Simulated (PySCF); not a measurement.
C₂H₁₀AlN, neutral, multiplicity 1. Atoms are numbered in the order given.

```xyz
14

Al     0.5015     0.1988     0.0000
H      2.0756    -0.1327     0.0000
C     -0.2880     0.8553     1.6989
H      0.0428     0.2826     2.5848
H      0.0017     1.9047     1.8890
H     -1.3939     0.8396     1.6914
C     -0.2880     0.8553    -1.6989
H      0.0017     1.9047    -1.8890
H      0.0428     0.2826    -2.5848
H     -1.3939     0.8396    -1.6914
N     -0.2067    -1.7708     0.0000
H      0.1181    -2.2827    -0.8239
H      0.1181    -2.2827     0.8239
H     -1.2292    -1.8081     0.0000
```
Charge 0, spin multiplicity 1.

Geometry: B3LYP-D3(BJ)/def2-SVP. The structure was generated by enumeration; whether it is a known compound was not checked.

The numbers are results of B3LYP/pcSseg-1 run with PySCF, not measurements.

GIAO shieldings, no solvent; atoms alike by connectivity are averaged. δ = σ(ref) − σ: ¹H against TMS (σ = 31.68 ppm); ¹³C against TMS (σ = 181.3 ppm); ¹⁵N against NH3 (σ = 265.5 ppm), references at their B3LYP-D3(BJ)/def2-TZVP geometries, non-relativistic.

```json
[
 {"atoms": "H2", "nucleus": "¹H", "count": "1", "δ (ppm)": "?"},
 {"atoms": "H12, H13, H14", "nucleus": "¹H", "count": "3", "δ (ppm)": "1.97"},
 {"atoms": "H4, H5, H6, H8, H9, H10", "nucleus": "¹H", "count": "6", "δ (ppm)": "-0.49"},
 {"atoms": "C3, C7", "nucleus": "¹³C", "count": "2", "δ (ppm)": "-9.3"},
 {"atoms": "N11", "nucleus": "¹⁵N", "count": "1", "δ (ppm)": "?"}
]
```

Task: What belongs in the gaps? (The exact figures need the calculation; the answer reports its results.)

Result: 
- N11, δ (ppm): 39.1
- H2, δ (ppm): 4.33
